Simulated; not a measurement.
Species: neutral darmstadtium. Configuration: [Rn] 5f14 6d9 7s1 (a chosen configuration; the ground configuration is not known). All-electron calculation, scalar-relativistic Kohn-Sham, exchange-only r2SCAN, spin-polarised, spherical densities, finite nucleus; open shells are filled with parallel spins first (spin-orbit coupling, left out, can overturn this in heavy ions); meta-GGA in the generalised Kohn-Sham scheme; Fermi nuclear charge, rms radius 6.05 fm (estimated from 0.836 A^(1/3) + 0.57 fm). Program: a radial shooting solver on a logarithmic mesh with Libxc functionals.

Unscreened Slater integrals over Kohn-Sham orbitals (hartree). They are taken over the spin-up orbitals.

\begin{tabular}{lr}
integral & value \\ \hline
F0(6d,6d) & 0.46799 \\
F2(6d,6d) & 0.24122 \\
F4(6d,6d) & 0.15881 \\
F0(6d,7s) & 0.38492 \\
G2(6d,7s) & 0.14023 \\
F0(6d,6p) & 0.55492 \\
F2(6d,6p) & 0.26027 \\
G1(6d,6p) & 0.28647 \\
G3(6d,6p) & 0.17902 \\
F0(6d,5f) & 0.60052 \\
F2(6d,5f) & 0.16709 \\
F4(6d,5f) & 0.081247 \\
G1(6d,5f) & 0.057031 \\
G3(6d,5f) & 0.050345 \\
G5(6d,5f) & 0.040336 \\
F0(7s,7s) & 0.34272 \\
F0(7s,6p) & 0.42223 \\
G1(7s,6p) & 0.045617 \\
F0(7s,5f) & 0.44221 \\
G3(7s,5f) & 0.017588 \\
F0(6p,6p) & 0.72624 \\
F2(6p,6p) & 0.39683 \\
F0(6p,5f) & 0.85364 \\
F2(6p,5f) & 0.34395 \\
G2(6p,5f) & 0.16893 \\
G4(6p,5f) & 0.13366 \\
F0(5f,5f) & 1.2006 \\
F2(5f,5f) & 0.61061 \\
F4(5f,5f) & 0.40656 \\
F6(5f,5f) & 0.30194 \\
\end{tabular}

Derived for the open shells (J is the average intra-shell exchange parameter used in DFT+U). 6d: Racah B = F2/49 - 5 F4/441 = 0.003122 hartree, C = 35 F4/441 = 0.01260 hartree, C/B = 4.04, F4/F2 = 0.658, J = (F2 + F4)/14 = 0.02857 hartree.

Run time: the calculation behind this took 0.45 s (wall time) on one thread (processor not recorded).
